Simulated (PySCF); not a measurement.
# Computed structure and properties of [Th(OH)2]2+

System: [Th(OH)2]2+ (singlet); start: template (C2). Method: PySCF 2.14.0, RKS PBE0, Th Stuttgart RSC 1997 with ECP60, O def2-SVP, H def2-SVP; non-relativistic Hamiltonian with scalar-relativistic core potentials where named; density fitting; no spin-orbit coupling.

Input of the relaxation:

```python
mol = gto.M(atom='''
Th     0.00000     0.00000    -0.11376
O      1.98080    -0.00000     0.77274
H      2.94040    -0.09060     0.83174
O     -1.98080     0.00000     0.77274
H     -2.94040     0.09060     0.83174''',
    basis={'Th': 'Stuttgart RSC 1997', 'O': 'def2-SVP', 'H': 'def2-SVP'},
    ecp={'Th': 'Stuttgart RSC 1997'},
    charge=2, spin=0)
mf = dft.RKS(mol, xc='PBE0')
mf.grids.atom_grid = (50, 194)  # f atoms: unpruned, at least (60, 302)
mf = mf.density_fit()  # fitting sets: Th AutoAux, O def2-universal-JKFIT, H def2-universal-JKFIT
mf.conv_tol = 1e-08; mf.max_cycle = 55
mf.kernel(dm0)  # dm0: converged density of the start geometry
# quasi-Newton relaxation in Cartesian coordinates to a largest gradient under 0.00045 Eh/bohr, steps kept in the point group
```

Run from Python with OMP_NUM_THREADS=2; the lines above give its settings. Where DIIS fails, smearing, a level shift and second-order steps follow.
It took 98 s on 2 threads of Arm Neoverse V1 (shared host), from the converged density of the start.

Course of the relaxation:

| step | energy above end (eV) | largest force component within the symmetry (eV/Å) |
| --- | --- | --- |
| 0 | 1.2837 | 4.636 |
| 1 | 0.4347 | 1.489 |
| 2 | 0.2688 | 1.285 |
| 3 | 0.2199 | 0.481 |
| 4 | 0.1891 | 0.272 |
| 5 | 0.1566 | 0.350 |
| 6 | 0.1204 | 0.460 |
| 7 | 0.0823 | 0.481 |
| 11 | 0.0036 | 0.159 |
| 12 | 0.0019 | 0.090 |
| 13 | 0.0011 | 0.084 |
| 14 | 0.0002 | 0.041 |
| 15 | 0.0000 | 0.006 |
| 16 | 0.0000 | 0.001 |
(The steps between are left out.)

Relaxed geometry (C2v):

```xyz
5

Th    0.0000    0.0000   -0.5748
O     1.5868   -0.0340    0.5963
H     2.3258   -0.0500    1.2387
O    -1.5868    0.0340    0.5963
H    -2.3258    0.0500    1.2387
```

```
    contact      Å
Th1–O2 (OH)  1.972
Th1–O4 (OH)  1.972
```

On the finer grid (75, 302):

* HOMO: -20.74 eV
* LUMO: -12.74 eV
* Dipole about the centre of mass: 0.75 D
* Set of Mulliken populations of Th1 outside the core potential: s 4.05, p 11.96, d 11.14, f 0.64
* D3(BJ) dispersion energy (not in the energies): -0.077 eV

```csv
atom,Mulliken (e),Löwdin (e),spin (e)
Th1,2.21,1.20,0.00
O2,-0.44,0.19,0.00
H3,0.33,0.21,0.00
O4,-0.44,0.19,0.00
H5,0.33,0.21,0.00
```

A rough frequency check found all modes real, so this is a minimum.

Taking off one OH (charge -1, singlet; the rest: singlet) in vacuum, both parts rigid, costs 25.47 eV; the small basis without counterpoise inflates it. Most of it is the attraction of opposite charges; other ways to part are cheaper, and one spin state was tried for the rest.

Rigid scan of OH along the line from its metal:

(distance to O2 (Å), energy (eV)): (1.67, 2.393), (1.77, 0.920), (1.87, 0.200), (1.97, 0.000), (2.07, 0.153), (2.17, 0.535), (2.37, 1.662)

One start shape was tried, so this needn't be the lowest isomer.

No other spin state of this charge was computed.
